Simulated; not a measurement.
Results of a calculation; reference values are marked as such.
S, configuration [Ne] 3s1.5 3p4 4s0.5 (fractional occupations, a model configuration).

Level of theory: scalar-relativistic Kohn-Sham, PBE, spin-polarised, spherical densities, finite nucleus; open shells are filled with parallel spins first; Fermi nuclear charge, rms radius 3.2611 fm (a radial shooting solver on a logarithmic mesh with Libxc functionals).

Energy parts (hartree):
part                      energy
total                 -398.77832
kinetic                400.31425
electron-nucleus      -949.03623
Hartree                175.33879
exchange-correlation   -25.39512

Orbitals (lengths in bohr, moments of r in powers of bohr; <r^-3> diverges for s and p1/2):
| orbital | occ. | eigenvalue (hartree) | <1/r> | <r^2> | <r> | <r^-3> |
|---|---|---|---|---|---|---|
| 1s up | 1 | -88.55958 | 15.66 | 0.01263 | 0.09688 | - |
| 1s down | 1 | -88.54519 | 15.66 | 0.01263 | 0.09687 | - |
| 2s up | 1 | -7.92094 | 3.065 | 0.2731 | 0.4790 | - |
| 2s down | 1 | -7.90594 | 3.064 | 0.2728 | 0.4788 | - |
| 2p up | 3 | -5.89432 | 2.959 | 0.2449 | 0.4425 | 81.41 |
| 2p down | 3 | -5.87533 | 2.958 | 0.2445 | 0.4423 | 81.35 |
| 3s up | 1 | -0.78148 | 0.8302 | 3.165 | 1.654 | - |
| 3s down | 0.5 | -0.68151 | 0.8250 | 3.262 | 1.674 | - |
| 3p up | 3 | -0.38945 | 0.6973 | 4.492 | 1.945 | 6.108 |
| 3p down | 1 | -0.29844 | 0.6759 | 4.938 | 2.026 | 5.781 |
| 4s up | 0.5 | -0.05658 | 0.2036 | 46.51 | 6.331 | - |

The highest occupied level is 4s up at -1.540 eV. The spin density at the nucleus is 5.589 e/bohr^3 (1s -0.133, 2s 0.117, 3s 5.290, 4s 0.315). Summed over all electrons, <r^2> = 48.51 bohr^2, which gives a Langevin (diamagnetic) susceptibility term of -38.4 x 10^-6 cm^3/mol. The density falls to 0.001 e/bohr^3 at r = 4.14 bohr. Spin moment in Bohr magnetons: 3. The electron density at the nucleus is 2952 e/bohr^3 (large components only).

Timing: the run behind this took 0.16 s of wall time on one thread (processor not recorded).
